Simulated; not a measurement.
Program: an electronic-structure code. Geometries: PBE0-D4/def2-TZVP. ΔE: electronic, gas phase. CCSD(T)/CBS adds triple-zeta CCSD(T) − MP2 to the extrapolated MP2 energy (def2 sets, frozen cores). DFT in def2-TZVPP. One conformer a species, not always the lowest.

`N[BH][Al]([Cl])[Cl]` + `C#C[O][AlH][CH3]` → `[CH3][AlH][O]BN` + `C#[C][Al]([Cl])[Cl]`  (redistribution)

| level | ΔE (kJ/mol) | difference from CCSD(T)/CBS |
| --- | --- | --- |
| PBE0-D4 | -241.8 | 30.6 |
| ωB97X-V | -254.8 | 17.6 |
| ωB97M-V | -262.6 | 9.8 |
| B2PLYP | -268.9 | 3.5 |
| PBE | -231.7 | 40.7 |
| r2SCAN | -260.0 | 12.4 |
| PBE0 | -243.0 | 29.4 |
| HF/def2-TZVPP | -287.5 | -15.1 |
| MP2/def2-TZVPP | -280.2 | -7.8 |
| SCS-MP2/def2-TZVPP | -279.7 | -7.3 |
| CCSD/def2-TZVPP | -273.1 | -0.7 |
| CCSD(T)/def2-TZVPP | -270.1 | 2.3 |
| SCS-MP2/def2-QZVPP | -281.7 | -9.3 |
| HF/CBS(def2) | -288.7 | -16.3 |
| MP2/CBS(def2) | -282.4 | -10.0 |
| CCSD/CBS(def2) | -275.4 | -3.0 |
| CCSD(T)/CBS | -272.4 | 0 |

Largest T1 diagnostic among the species: 0.013.

From PBE to PBE0 (25 % exact exchange), in def2-TZVPP and without D4, ΔE moves by −11.3 kJ/mol. In def2-TZVPP, CCSD(T) changes the Hartree–Fock value by +17.3 kJ/mol (the triples alone add +3.0 kJ/mol) and MP2 changes it by +7.3 kJ/mol.

CCSD(T)/CBS has its own doubt, a few kJ/mol and more with outer-core shells, so smaller differences from it don't rank the levels.

Wall-clock times of runs on species here (6 to 12 atoms): PBE0-D4/def2-TZVPP single point (4 runs), 1.7 to 4.8 s each; B97M-V/def2-TZVPP single point (3 runs), 4.9 to 14 s each; PBE0-D4/def2-TZVP relaxation (4 runs), 11 s to 3.1 min each; PBE0-D4/def2-TZVP vibrational analysis (3 runs), 55 s to 3.7 min each. They ran on 2 to 4 threads of Arm Neoverse V1 or Arm Neoverse V2. The hosts were shared, so the times are rough. The program was a development build.
